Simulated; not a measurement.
Relaxation path of GaO4 (start arrangement: planar ring, atoms in the order O-O-O-Ga-O). Level of theory: PBE-D3(BJ)/def2-TZVP, unrestricted.

```xyz
5

O      1.3351     0.0000     0.0000
O      0.4126     1.2698     0.0000
O     -1.0801     0.7848     0.0000
Ga    -1.0801    -0.7848     0.0000
O      0.4126    -1.2698     0.0000
```
Charge 0, spin multiplicity 2.

Energy above the end point at the optimiser's evaluations (trial steps that it rejected included):

(evaluation, kcal/mol): (1, 93.17); (2, 57.90); (3, 36.12); (4, 23.19); (5, 18.58); (6, 13.28); (8, 1.86); (9, 0.37); (10, 0.23); (11, 0.00); (12, 0.00); (13, 0.00)

Distances along the way (Å):

```csv
evaluation,O1–O2
1,1.57
3,1.54
5,1.53
8,1.81
10,1.71
13,1.74
```

Outcome: the atoms stay in a nearly planar five-membered ring, with O1–O2 stretched to 1.74 Å, longer than a normal O–O single bond (an O–O–Ga–O–O unit whose two end atoms remain in contact); minimum (C2v). The multiplicity was held at 2; other spin states were not compared, and one may lie lower. Another start of this set ends 8.58 kcal/mol lower at this level ([O][Ga]1[O]O[O]1; C2v). <S²> = 0.75.
